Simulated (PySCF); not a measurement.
The multiplicity was assumed; other spin states weren't computed.

Delta-SCF ions had no search for a lower state. 

# P4O6 (charge 0, multiplicity 1)

These are ωB97X-D3(BJ)/def2-SVP // B3LYP-D3(BJ)/def2-SVP (PySCF) values and carry that method's errors.

| Property | Value |
|---|---|
| HOMO | -10.64 eV |
| dipole moment | 0.000 e·Å |
| LUMO | 0.78 eV |
| HOMO–LUMO gap | 11.42 eV |
| vertical ionisation energy (Delta-SCF) | 10.68 eV |
| total energy | -1816.3302 Ha |
| cost | about 4 core-minutes (a rough figure) |

Bond lengths (Å): P1–O5 1.677, P1–O6 1.677, P1–O7 1.677, P2–O5 1.677, P2–O9 1.677, P2–O10 1.677, P3–O6 1.677, P3–O8 1.677, P3–O10 1.677, P4–O7 1.677, P4–O8 1.677, P4–O9 1.677. Bond angles (°): O5–P1–O6 99.1, O5–P1–O7 99.1, O6–P1–O7 99.1, O5–P2–O9 99.1, O5–P2–O10 99.1, O9–P2–O10 99.1, O6–P3–O8 99.1, O6–P3–O10 99.1, O8–P3–O10 99.1, O7–P4–O8 99.1, O7–P4–O9 99.1, O8–P4–O9 99.1, P1–O5–P2 127.6, P1–O6–P3 127.6, P1–O7–P4 127.6, P3–O8–P4 127.6, P2–O9–P4 127.6, P2–O10–P3 127.6.
